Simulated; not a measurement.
Q: Neutral copernicium, 112 electrons, occupied as [Rn] 5f14 6d10 7s2 (a chosen configuration; the ground configuration is not known). All-electron calculation, scalar-relativistic Kohn-Sham, XLYP, spin-unpolarised, spherical densities, finite nucleus; Fermi nuclear charge, rms radius 6.07 fm (estimated from 0.836 A^(1/3) + 0.57 fm). Program: a radial shooting solver on a logarithmic mesh with Libxc functionals. Some entries of the table are withheld. Estimate them.

orbital,occ.,eigenvalue (hartree),<r^2> (bohr^2),<r> (bohr)
1s,2,(1),0.0001406,0.009809
2s,2,-1437.429,0.002044,0.04119
2p,6,-1080.112,0.002130,0.04155
3s,2,(2),0.01331,0.1076
3p,6,-289.6470,0.01600,0.1173
3d,10,-231.7084,0.01368,0.1083
4s,2,-109.6921,0.05948,0.2295
4p,6,-78.85379,0.07542,(3)
4d,10,(4),0.08140,0.2662
4f,14,-36.34970,0.07360,0.2527
5s,2,(5),0.2295,0.4530
5p,6,-17.99723,0.3087,0.5246
5d,10,-9.98287,0.3968,0.5921
6s,2,-4.98201,0.9573,0.9271
5f,14,(6),0.5854,0.7095
6p,6,-2.24352,1.524,1.166
7s,2,-0.33800,6.997,2.477
6d,10,-0.29281,3.640,1.757

A: 
(1) 1s eigenvalue (hartree): -7062.136
(2) 3s eigenvalue (hartree): -384.9675
(3) 4p <r> (bohr): 0.2577
(4) 4d eigenvalue (hartree): -56.81421
(5) 5s eigenvalue (hartree): -28.25498
(6) 5f eigenvalue (hartree): -2.65955

The calculation behind this took 0.15 s of wall time on one thread (processor not recorded).
